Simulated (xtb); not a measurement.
hydrogen sulfide (H2S), singlet, geometry from GFN2-xTB, atoms displaced at random by about 0.06 Å a coordinate; GFN2-xTB in xtb.

A correct input:

The xtb input:
```
$ xtb mol.xyz --gfn 2 --chrg 0 --uhf 0 --ohess --json

# file mol.xyz
3

S      0.08069545    -0.03592277     0.13444250
H     -0.01365503     1.02915635    -0.82398990
H     -0.00447158    -0.90197738    -0.94940531
```

It converges to -4.25628 Eh.

Edit:
```diff
-$ xtb mol.xyz --gfn 2 --chrg 0 --uhf 0 --ohess --json
+$ xtb mol.xyz --gfn 2 --chrg 0 --uhf 0 --ohess --solvent --json
```

Q: What happens when this is run?

A: An option is misspelt. The program ignores the option; the run is otherwise unchanged.

Edit:
```diff
-$ xtb mol.xyz --gfn 2 --chrg 0 --uhf 0 --ohess --json
+$ xtb mol.xyz --gfn 2 --chrg 0 --uhf 0 --ohess --iterations 3 --json
```

Q: Predict the outcome of the edited job.

A: --iterations 3 is too few SCF cycles. The run doesn't converge: `-1- scf: Self consistent charge iterator did not converge`.

Edit:
```diff
-$ xtb mol.xyz --gfn 2 --chrg 0 --uhf 0 --ohess --json
+$ xtb mol.xyz --gfn 3 --chrg 0 --uhf 0 --ohess --json
```

Q: Predict the outcome of the edited job.

A: --gfn 3 names no method. The program accepts it and gives the same energy as the correct input, -4.25628 Eh, so here the slip does no harm.
